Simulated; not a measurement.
Isolated molecules relaxed with PBE0-D4/def2-TZVP; ΔE leaves out vibrations. CCSD(T)/CBS is the MP2 limit (def2-TZVPP, def2-QZVPP) plus CCSD(T) − MP2 in def2-TZVPP, frozen cores. This one scheme is used for every species. One conformer a species, not always the lowest.

Reaction (formal exchange of groups at the Al–N bond): `[CH3][Al]([NH2])[NH2]` + CH₄ → `[CH3][Al]([CH3])[NH2]` + NH₃

| species | HF/def2-QZVPP energy (Eh) |
| --- | --- |
| `[CH3][Al]([NH2])[NH2]` | -392.94075 |
| CH₄ | -40.21664 |
| `[CH3][Al]([CH3])[NH2]` | -376.89381 |
| NH₃ | -56.22439 |

Task: Work out ΔE.

Result: ΔE = (-376.89381) + (-56.22439) − (-392.94075) − (-40.21664) = 0.03919 Eh = +102.9 kJ/mol. CCSD(T)/CBS gives +92.5 kJ/mol.

Largest T1 diagnostic among the species: 0.010.

In def2-TZVPP, CCSD(T) changes the Hartree–Fock value by −10.2 kJ/mol (the triples alone add −1.5 kJ/mol) and MP2 changes it by −7.7 kJ/mol. From BLYP to BHLYP (50 % exact exchange), in def2-TZVPP and without D4, ΔE moves by +5.7 kJ/mol.

Wall times of runs on species here (4 to 12 atoms): PBE0-D4/def2-TZVPP single point (4 runs), 0.25 to 2.3 s each; PBE0-D4/def2-TZVP vibrational analysis (4 runs), 1.7 s to 1.9 min each. They ran on 2 to 4 threads of AMD EPYC 7R13 or Arm Neoverse V1 (where recorded). Some hosts were shared, and the program was a development build.
